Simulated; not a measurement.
# Two structures, one formula

The two ends of one reaction step of CH₈BNO₂, singlet (PBE0-D4/def2-TZVP).

A:

```
13
angstrom
B -0.2874 -0.9299 0.3851
H -0.3191 -1.5366 -0.6805
O 0.4122 -1.5916 1.4438
O -1.5282 -0.3305 0.7900
H 1.6612 -0.0050 -0.0490
N 0.7252 0.3747 0.0534
C 0.3378 1.1834 -1.1023
H -0.1526 -1.6254 2.2175
H -2.2470 -0.5902 0.2164
H 0.7244 0.9297 0.9055
H -0.6732 1.5511 -0.9331
H 1.0145 2.0246 -1.2611
H 0.3321 0.5458 -1.9857
```

B:

B1  (-0.490, -0.293, 1.069)
H2  (1.670, -1.909, -1.767)
O3  (-0.034, -0.831, 2.246)
O4  (-1.778, -0.584, 0.680)
H5  (1.416, -1.508, -1.189)
N6  (0.399, 0.517, 0.327)
C7  (0.127, 1.221, -0.897)
H8  (-0.707, -1.368, 2.669)
H9  (-2.051, -0.160, -0.134)
H10  (1.295, 0.706, 0.742)
H11  (-0.156, 2.269, -0.739)
H12  (0.994, 1.204, -1.562)
H13  (-0.686, 0.738, -1.446)
(Å)

Program: an electronic-structure code. Basis: def2-TZVPP. Cores are frozen in the correlated methods. B3LYP uses VWN-RPA correlation.

(1) Which structure is lower at CCSD(T), and by how much? (To be estimated.)

The T1 diagnostic stays at or below 0.011.

## Answers

(1) Computed: B, by 0.390 eV (electronic energy, against the other). By their contacts, A is CH₈BNO₂ ([CH3][NH2][BH]([OH])[OH]) and B is a complex of CH₆BNO₂ ([CH3][NH][B]([OH])[OH]) + H₂.

All methods give the same order:

| method | E(B) − E(A) (eV) |
| --- | --- |
| SPW92 | -0.217 |
| PBE-D4 | -0.430 |
| BLYP-D4 | -0.573 |
| r2SCAN-D4 | -0.454 |
| B97M-V | -0.495 |
| PBE0-D4 | -0.396 |
| B3LYP-D4 | -0.530 |
| r2SCAN0-D4 | -0.422 |
| BHLYP-D4 | -0.494 |
| CAM-B3LYP-D4 | -0.472 |
| wB97X-V | -0.404 |
| wB97M-V | -0.435 |
| B2PLYP | -0.491 |
| PBE-QIDH | -0.369 |
| RPA on PBE | -0.385 |
| HF | -0.646 |
| MP2 | -0.403 |
| CCSD | -0.405 |
| CCSD(T) | -0.390 |

Labels in which every atom is bracketed show which atoms are joined, not bond orders.

For scale, one of the runs: CCSD(T)/def2-TZVPP, 267 basis functions, launched by `dft run in.yaml --threads 8 --pin off --events-out ev --progress --plain --max-ram 19148MiB`. Time: 100 s of wall clock on 8 CPU threads of a Oxide Virtual Turin-like; the host was shared. Peak host memory: 7.3 GiB.
